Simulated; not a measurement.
Results of a calculation; reference values are marked as such.
Task: Mt I, configuration [Rn] 5f14 6d6 7s2 7d1 (a chosen configuration; the ground configuration is not known). Level of theory: scalar-relativistic Kohn-Sham, SOGGA, spin-polarised, spherical densities, finite nucleus; open shells are filled with parallel spins first (spin-orbit coupling, left out, can overturn this in heavy ions); Fermi nuclear charge, rms radius 6.02 fm (estimated from 0.836 A^(1/3) + 0.57 fm) (a radial shooting solver on a logarithmic mesh with Libxc functionals). Some entries of the table are withheld. Estimate them.

| orbital | occ. | eigenvalue (hartree) | r(max) (bohr) |
|---|---|---|---|
| 1s down | 1 | -6556.876 | 0.005672 |
| 1s up | 1 | -6556.875 | 0.005672 |
| 2s up | 1 | -1317.061 | 0.03619 |
| 2s down | 1 | -1317.056 | 0.03619 |
| 2p up | 3 | -1009.065 | 0.03306 |
| 2p down | 3 | -1009.061 | 0.03306 |
| 3s up | 1 | -350.2679 | 0.1043 |
| 3s down | 1 | -350.2661 | 0.1043 |
| 3p up | 3 | -267.7384 | 0.1119 |
| 3p down | 3 | -267.7366 | 0.1119 |
| 3d up | 5 | -214.5772 | 0.09254 |
| 3d down | 5 | -214.5741 | 0.09254 |
| 4s up | 1 | -98.45055 | 0.2311 |
| 4s down | 1 | -98.44688 | 0.2311 |
| 4p up | 3 | -71.70945 | 0.2565 |
| 4p down | 3 | -71.70607 | 0.2565 |
| 4d up | 5 | -51.46831 | 0.2591 |
| 4d down | 5 | -51.46433 | 0.2591 |
| 4f up | 7 | -32.23542 | 0.2189 |
| 4f down | 7 | -32.23164 | 0.2189 |
| 5s up | 1 | -24.84613 | 0.4624 |
| 5s down | 1 | -24.83759 | 0.4624 |
| 5p up | 3 | -16.01873 | 0.5265 |
| 5p down | 3 | -16.01114 | 0.5265 |
| 5d up | 5 | -8.75734 | 0.5808 |
| 5d down | 5 | -8.74956 | 0.5808 |
| 6s up | 1 | -4.39619 | 0.9322 |
| 6s down | 1 | -4.35959 | 0.9301 |
| 6p up | 3 | -2.14853 | 1.135 |
| 5f up | 7 | (1) | 0.6545 |
| 5f down | 7 | (2) | 0.6541 |
| 6p down | 3 | -2.08050 | 1.129 |
| 7s up | 1 | -0.51806 | 2.192 |
| 6d up | 5 | -0.48293 | 1.519 |
| 7s down | 1 | -0.44911 | 2.228 |
| 6d down | 1 | -0.39658 | 1.511 |
| 7d up | 1 | -0.02840 | (3) |

Result: 
(1) 5f up eigenvalue (hartree): -2.10512
(2) 5f down eigenvalue (hartree): -2.08789
(3) 7d up r(max) (bohr): 9.417

Time and hardware: the calculation behind this took 0.61 s of wall time on one thread (processor not recorded).
